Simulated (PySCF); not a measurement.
Telling isomers of C3H8F2OSi2 apart by NMR

How the numbers were obtained: PBE0/pcSseg-1 with gauge-including orbitals, coordinates at the GFN2-xTB level, in PySCF 2.14.0 with density-fitted response routines (no solvent, non-relativistic, equivalent nuclei averaged, a single conformation).

Scale: ¹H and ¹³C vs TMS (reference shieldings calculated alike). Splittings of carbon signals by F and P are missing where no couplings were computed. Where no couplings were computed, multiplicities follow the n + 1 count of equivalent neighbours, and m marks all less simple cases (inequivalent or close neighbours, rings, F or P nearby). Shifts are as computed. Against solution values, carbons near 30 ppm lie about +3 ppm off and those near 130 ppm about +5 ppm. Of 1211 compounds with measured shifts, 218 miss one by over three times the rms of a fit or turn the order of signals round; such compounds aren't used in these exercises.

(1) Tabulate the signals of `CO[SiH2]C([SiH3])=C(F)F`, `FC(F)O[C@]1([SiH3])C[SiH2]1`, `F/C=C(/F)[C@H]([SiH3])O[SiH3]` and their relative energies.

(2) What is the quickest way to tell CO[SiH2]C([SiH3])=C(F)F from F/C=C(/F)[C@H]([SiH3])O[SiH3]?

(3) What is the quickest way to tell FC(F)O[C@]1([SiH3])C[SiH2]1 from F/C=C(/F)[C@H]([SiH3])O[SiH3]?

(4) What is the quickest way to tell CO[SiH2]C([SiH3])=C(F)F from FC(F)O[C@]1([SiH3])C[SiH2]1?

Results:

(1) 
```tsv
SMILES	carbon types	δC	δH	E rel. (kcal/mol)
CO[SiH2]C([SiH3])=C(F)F	2×C 1×CH3	167.3, 67.7, 54.0	5.27 (s, 2H), 4.29 (s, 3H), 3.86 (s, 3H)	0.0
FC(F)O[C@]1([SiH3])C[SiH2]1	1×C 1×CH 1×CH2	127.2, 56.9, 9.1	6.37 (m, 1H), 4.15 (s, 3H), 3.14 (m, 1H), 2.77 (m, 1H), 1.16 (m, 1H), 0.86 (m, 1H)	37.7
F/C=C(/F)[C@H]([SiH3])O[SiH3]	1×C 2×CH	163.6, 150.8, 66.4	7.58 (m, 1H), 4.89 (s, 3H), 4.33 (m, 1H), 4.08 (d, 3H)	28.5
```

Energies are electronic energies at PBE0/pcSseg-1 on these geometries, without zero-point or thermal terms, each for the one conformer computed, which needn't be the lowest.

(2) Both give the same number of carbon signals, but DEPT or the intensities differ. The first has a fully substituted alkene carbon (C) at 67.7 ppm, the second an alkene CH at 150.8 ppm. Their most deshielded carbons lie at 167.3 and 163.6 ppm. In the proton spectra the most deshielded non-exchanging signals are 5.27 (s, 2H) and 7.58 (m, 1H).

(3) Both give the same number of carbon signals, but DEPT or the intensities differ. The first has a three-membered-ring carbon (C) at 56.9 ppm, the second a fully substituted alkene carbon (C) at 163.6 ppm. Their most deshielded carbons lie at 127.2 and 163.6 ppm. In the proton spectra the most deshielded non-exchanging signals are 6.37 (m, 1H) and 7.58 (m, 1H).

(4) Both give the same number of carbon signals, but DEPT or the intensities differ. The first has a fully substituted alkene carbon (C) at 167.3 ppm, the second an sp3 CH bonded to 2 F and O at 127.2 ppm. In the proton spectra the most deshielded non-exchanging signals are 5.27 (s, 2H) and 6.37 (m, 1H).

Run times: 3 timed runs behind this (PBE0/pcSseg-1 NMR shielding; inputs of 16 atoms) took 50 to 56 s of wall time each, on one thread of Arm Neoverse N1. The hosts were shared, so the times are rough.
